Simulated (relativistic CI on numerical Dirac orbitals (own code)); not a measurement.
**Og XLIX: computed level list**

These numbers are calculated, not measured: Dirac-Coulomb-Breit CI, separate exchange-only KLI orbitals for each configuration, a model potential for QED, unscaled Slater integrals (own radial code, finite nucleus).

Configurations in the expansion (outside the closed core [Kr] 4d10 4f14): 5s²5p⁶5d², 5s²5p⁶5d5f, 5s²5p⁵5d³, 5s²5p⁶5d5g, 5s²5p⁶5d6s, 5s²5p⁵5d²5f, 5s5p⁶5d³, 5s²5p⁶5f6s, 5s²5p⁵5d²5g, 5s²5p⁶5d6p, 5s²5p⁶5f5g, 5s5p⁶5d²5f, 5s²5p⁵5d²6s, 5s²5p⁶5d6d, 5s5p⁶5d²5g, 5s²5p⁶5d6f, 5s²5p⁵5d²6p, 5s²5p⁶5d7s, 5s²5p⁶5d6g, 5s²5p⁶5d7p, 5s5p⁶5d5f6s, 5s²5p⁶5f², 5s²5p⁵5f³, 5s²5p⁶5g², 5s²5p⁵5f5g², 5s²5p⁶6s², 5s²5p⁵5f6s², 5p⁶5d⁴, 5p⁵5d⁵, 5p⁵5d⁴5f, 5s²5p⁶5g6s, 5s²5p⁵5f5g6s. Double excitations out of closed p, d and f shells are left out; levels of such configurations are missing from the list, as are those of other unlisted configurations, and high levels can miss mixing partners. These lack a partner that the ground configuration has and come out too high: 5s²5p⁵5d²5g, 5s5p⁶5d²5f, 5s²5p⁵5d²6s, 5s5p⁶5d²5g, 5s²5p⁵5d²6p.

The lowest level is 5s²5p⁶5d² ³F2, with 70 % of that term; Hund's rules for 5s²5p⁶5d² give ³F with J = 2, in agreement.

| No. | Configuration | Term | J | E (cm⁻¹) | % | Landé g | Lifetime (s) |
| --- | --- | --- | --- | --- | --- | --- | --- |
| 1 | 5s²5p⁶5d² | ³F | 2 | 0 | 70 | 0.779 |  |
| 2 | 5s²5p⁶5d² | ³P | 0 | 67988 | 65 |  | 1.58e-01 |
| 3 | 5s²5p⁶5d² | ³F | 3 | 447283 | 100 | 1.078 | 6.26e-07 |
| 4 | 5s²5p⁶5d² | ³P | 2 | 476484 | 50 | 1.168 | 1.34e-06 |
| 5 | 5s²5p⁶5d² | ³P | 1 | 487495 | 100 | 1.497 | 1.03e-06 |
| 6 | 5s²5p⁶5d² | ¹G | 4 | 489595 | 75 | 1.055 | 1.87e-04 |
| 7 | 5s²5p⁶5d² | ³F | 4 | 918420 | 75 | 1.185 | 4.81e-07 |
| 8 | 5s²5p⁶5d² | ¹D | 2 | 942739 | 47 | 1.203 | 4.65e-07 |
| 9 | 5s²5p⁶5d² | ¹S | 0 | 1013742 | 65 |  | 3.66e-07 |
| 10 | 5p⁵5d³(2D) | ³D° | 2 | 1522028 | 28 | 1.090 | 4.16e-11 |
| 11 | 5p⁵5d³(4F) | ⁵D° | 1 | 1544126 | 24 | 1.036 | 2.55e-11 |
| 12 | 5p⁵5d³(2D) | ³P° | 0 | 1547212 | 50 |  | 6.28e-09 |
| 13 | 5p⁵5d³(2D) | ³F° | 3 | 1560462 | 26 | 1.065 | 8.20e-11 |
| 14 | 5p⁵5d³(4F) | ⁵F° | 3 | 1932790 | 37 | 1.273 | 6.17e-11 |
| 15 | 5p⁵5d³(4P) | ⁵S° | 2 | 1952449 | 25 | 1.493 | 5.57e-11 |
| 16 | 5p⁵5d³(4F) | ⁵G° | 4 | 1955248 | 30 | 1.186 | 1.08e-10 |
| 17 | 5p⁵5d³(4F) | ⁵D° | 2 | 1974336 | 37 | 1.114 | 2.60e-11 |
| 18 | 5p⁵5d³(4F) | ⁵D° | 1 | 1975667 | 41 | 1.020 | 4.38e-11 |
| 19 | 5p⁵5d³(4F) | ⁵D° | 0 | 1984586 | 41 |  | 3.79e-11 |
| 20 | 5p⁵5d³(2F) | ³G° | 5 | 1985256 | 34 | 1.139 | 4.95e-11 |
| 21 | 5p⁵5d³(2G) | ³F° | 4 | 1987980 | 29 | 1.080 | 5.59e-11 |
| 22 | 5p⁵5d³(4F) | ³G° | 3 | 1988099 | 44 | 1.031 | 4.71e-11 |
| 23 | 5p⁵5d³(2G) | ³H° | 6 | 1989467 | 42 | 1.106 | 4.61e-03 |
| 24 | 5p⁵5d³(4F) | ³G° | 4 | 2014076 | 33 | 1.096 | 1.02e-10 |
| 25 | 5p⁵5d³(4P) | ³D° | 2 | 2018065 | 33 | 1.205 | 5.08e-11 |
| 26 | 5p⁵5d³(2P) | ³S° | 1 | 2018149 | 32 | 1.612 | 2.58e-11 |
| 27 | 5p⁵5d³(4F) | ³G° | 3 | 2025758 | 27 | 1.136 | 3.34e-11 |
| 28 | 5p⁵5d³(2G) | ¹H° | 5 | 2047394 | 32 | 1.069 | 1.16e-10 |
| 29 | 5p⁵5d³(2D) | ³F° | 4 | 2071638 | 41 | 1.193 | 2.08e-10 |
| 30 | 5p⁵5d³(2D) | ³P° | 2 | 2083497 | 32 | 1.222 | 2.49e-11 |
| 31 | 5p⁵5d³(2H) | ³G° | 3 | 2093979 | 49 | 0.875 | 1.19e-12 |
| 32 | 5p⁵5d³(2D) | ³D° | 3 | 2122109 | 44 | 1.213 | 1.44e-11 |
| 33 | 5p⁵5d³(4F) | ³F° | 2 | 2131816 | 43 | 0.839 | 6.95e-13 |
| 34 | 5p⁵5d³(4P) | ³D° | 1 | 2173588 | 42 | 0.761 | 3.50e-13 |
| 35 | 5p⁵5d³(2F) | ³D° | 1 | 2189897 | 34 | 0.918 | 8.51e-13 |
| 36 | 5s²5p⁶5d5f | ³H° | 4 | 2346018 | 79 | 0.841 | 1.11e-09 |
| 37 | 5p⁵5d³(4F) | ⁵F° | 4 | 2384248 | 28 | 1.266 | 1.95e-10 |
| 38 | 5p⁵5d³(2D) | ³D° | 2 | 2399883 | 27 | 1.304 | 1.20e-10 |
| 39 | 5p⁵5d³(4F) | ⁵G° | 5 | 2405094 | 46 | 1.217 | 6.55e-11 |
| 40 | 5p⁵5d³(4F) | ⁵G° | 6 | 2423153 | 48 | 1.183 | 6.62e-07 |
| 41 | 5p⁵5d³(2G) | ³G° | 4 | 2424592 | 29 | 1.110 | 1.67e-10 |
| 42 | 5p⁵5d³(4P) | ⁵D° | 3 | 2425046 | 19 | 1.194 | 2.67e-11 |
| 43 | 5p⁵5d³(4F) | ³D° | 2 | 2429659 | 33 | 1.217 | 4.71e-12 |
| 44 | 5s²5p⁶5d5f | ³F° | 2 | 2438845 | 41 | 0.865 | 2.89e-13 |
| 45 | 5p⁵5d³(2D) | ³P° | 1 | 2439911 | 62 | 1.487 | 3.19e-11 |
| 46 | 5p⁵5d³(2D) | ³F° | 4 | 2445607 | 35 | 1.203 | 5.32e-11 |
| 47 | 5p⁵5d³(2H) | ³G° | 5 | 2445788 | 40 | 1.138 | 5.60e-11 |
| 48 | 5p⁵5d³(2H) | ³I° | 7 | 2446770 | 100 | 1.137 | 1.74e-06 |
| 49 | 5p⁵5d³(2D) | ³D° | 3 | 2451034 | 45 | 1.183 | 4.19e-11 |
| 50 | 5p⁵5d³(2F) | ³G° | 5 | 2458573 | 45 | 1.136 | 1.59e-10 |
| 51 | 5p⁵5d³(2F) | ³F° | 3 | 2472688 | 30 | 1.263 | 5.51e-11 |
| 52 | 5p⁵5d³(2F) | ¹G° | 4 | 2479585 | 37 | 1.156 | 1.86e-10 |
| 53 | 5p⁵5d³(2H) | ³H° | 6 | 2488086 | 69 | 1.112 | 1.47e-06 |
| 54 | 5p⁵5d³(4P) | ³D° | 1 | 2488108 | 55 | 0.811 | 3.89e-11 |
| 55 | 5p⁵5d³(2D) | ³P° | 0 | 2493044 | 78 |  | 1.02e-10 |
| 56 | 5p⁵5d³(4P) | ⁵P° | 3 | 2505899 | 25 | 1.213 | 2.11e-11 |
| 57 | 5p⁵5d³(2F) | ³F° | 2 | 2505903 | 34 | 1.038 | 2.67e-11 |
| 58 | 5p⁵5d³(2D) | ¹D° | 2 | 2518871 | 21 | 1.268 | 2.84e-11 |
| 59 | 5p⁵5d³(2D) | ³F° | 4 | 2532861 | 49 | 1.152 | 5.38e-11 |
| 60 | 5p⁵5d³(2F) | ³G° | 5 | 2535173 | 40 | 1.092 | 9.34e-11 |
| 61 | 5s²5p⁶5d5f | ³G° | 3 | 2550304 | 57 | 0.867 | 1.33e-13 |
| 62 | 5s²5p⁶5d5f | ³D° | 1 | 2560364 | 36 | 0.976 | 1.84e-13 |
| 63 | 5p⁵5d³(2D) | ³P° | 1 | 2566784 | 38 | 1.092 | 6.66e-12 |
| 64 | 5p⁵5d³(2D) | ³F° | 3 | 2578419 | 34 | 1.071 | 4.37e-12 |
| 65 | 5p⁵5d³(2H) | ³G° | 4 | 2583991 | 29 | 1.031 | 7.11e-13 |
| 66 | 5p⁵5d³(2F) | ³D° | 2 | 2591042 | 37 | 1.033 | 9.51e-13 |
| 67 | 5p⁵5d³(2D) | ³D° | 2 | 2598144 | 44 | 1.067 | 4.14e-12 |
| 68 | 5p⁵5d³(2H) | ³G° | 3 | 2602626 | 24 | 1.031 | 6.78e-13 |
| 69 | 5s²5p⁶5d5f | ³H° | 5 | 2616309 | 54 | 1.040 | 7.80e-13 |
| 70 | 5p⁵5d³(2F) | ³D° | 1 | 2616621 | 38 | 1.051 | 7.63e-13 |

Energies count from the lowest computed level; ° marks odd parity; lifetimes are radiative, by E1, M1, E2, M2, E3 decay to levels of this space only. Percentages are summed over parent terms; the parents shown are those of the largest component, closed shells are left out there.

The mean weight of the leading LS term, summed over parents, in these 70 levels is 44 %, and that of the leading jj configuration (from the same eigenvectors) 91 %, so jj coupling describes them better and the LS labels are nominal.

At this charge energies of transitions that change n are usually good to better than 1 %, and those within a shell (Δn = 0) to a few per cent.

LS names give the leading component of a level, which can be under half, so a name can repeat, a term be missing and a line seem to break the LS rules.

Time and hardware: the calculation behind this took 12 s (wall time) on one thread of Intel Xeon Platinum 8488C (Sapphire Rapids). The host was shared, so the time is rough.
